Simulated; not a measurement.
Hg2+, 78 electrons, occupied as [Xe] 4f14 5d10 (the NIST ground configuration). Calculated with a radial shooting solver on a logarithmic mesh with Libxc functionals: scalar-relativistic Kohn-Sham, PBE, spin-polarised, spherical densities, finite nucleus; Fermi nuclear charge, rms radius 5.4648 fm.

Local quantities along the radius. ELF = 1/(1 + alpha^2) is the electron localisation function; alpha = (tau - tau_W)/tau_unif compares the Pauli kinetic energy density with that of the uniform gas (summed over spins); 4 pi r^2 rho is in e/bohr; s = |grad rho|/(2 (3 pi^2)^(1/3) rho^(4/3)) is the reduced gradient; -r V(r) is the screened charge that the Kohn-Sham potential of spin up presents (atomic units). tau is taken from the large components.

| r (bohr) | ELF | alpha | 4 pi r^2 rho | s | -r V(r) |
|---|---|---|---|---|---|
| 0.0007332 | 1.000 | 0.02132 | 6.933 | 1.067 | 79.68 |
| 0.0009858 | 0.999 | 0.02261 | 10.78 | 0.9088 | 79.55 |
| 0.001325 | 0.999 | 0.02468 | 16.51 | 0.7907 | 79.36 |
| 0.001796 | 0.999 | 0.02806 | 25.08 | 0.7035 | 79.11 |
| 0.002415 | 0.999 | 0.03335 | 36.70 | 0.6466 | 78.78 |
| 0.003247 | 0.998 | 0.04208 | 51.86 | 0.6137 | 78.34 |
| 0.004365 | 0.997 | 0.05727 | 69.99 | 0.6029 | 77.76 |
| 0.005916 | 0.993 | 0.08689 | 89.36 | 0.6146 | 76.98 |
| 0.007954 | 0.979 | 0.1470 | 104.6 | 0.6480 | 75.99 |
| 0.01069 | 0.925 | 0.2838 | 111.2 | 0.6976 | 74.71 |
| 0.01449 | 0.725 | 0.6164 | 107.1 | 0.7318 | 73.04 |
| 0.01949 | 0.415 | 1.187 | 99.30 | 0.6505 | 70.97 |
| 0.0262 | 0.346 | 1.373 | 103.2 | 0.4135 | 68.41 |
| 0.03551 | 0.570 | 0.8694 | 127.4 | 0.2802 | 65.23 |
| 0.04774 | 0.739 | 0.5944 | 149.6 | 0.3499 | 61.48 |
| 0.06418 | 0.628 | 0.7690 | 140.2 | 0.4682 | 57.01 |
| 0.08629 | 0.358 | 1.339 | 118.2 | 0.3910 | 51.83 |
| 0.1169 | 0.521 | 0.9582 | 130.2 | 0.2084 | 45.95 |
| 0.1572 | 0.716 | 0.6301 | 136.6 | 0.3461 | 39.74 |
| 0.2114 | 0.424 | 1.165 | 93.85 | 0.4970 | 33.18 |
| 0.2865 | 0.378 | 1.284 | 80.09 | 0.1767 | 26.42 |
| 0.3852 | 0.709 | 0.6403 | 91.63 | 0.2678 | 20.16 |
| 0.5178 | 0.579 | 0.8528 | 59.81 | 0.5241 | 14.72 |
| 0.7018 | 0.311 | 1.489 | 29.27 | 0.5021 | 10.34 |
| 0.9436 | 0.590 | 0.8344 | 22.04 | 0.3851 | 7.215 |
| 1.269 | 0.652 | 0.7312 | 14.45 | 0.5885 | 4.950 |
| 1.706 | 0.432 | 1.146 | 6.308 | 0.9251 | 3.587 |
| 2.312 | 0.166 | 2.241 | 1.805 | 1.602 | 2.861 |
| 3.108 | 0.030 | 5.695 | 0.3244 | 3.323 | 2.546 |
| 4.178 | 0.002 | 23.75 | 0.02786 | 9.172 | 2.346 |
| 5.663 | 0.000 | 219.7 | 0.0007278 | 38.12 | 2.122 |

On this mesh the ELF has minima near r = 0.023, 0.086, 0.25, 0.70 bohr, which separate the shells, and maxima near 0.048 (0.74), 0.16 (0.72), 0.39 (0.71), 1.1 (0.67).

Cost: the run behind this took 0.47 s of wall time on one thread (processor not recorded).
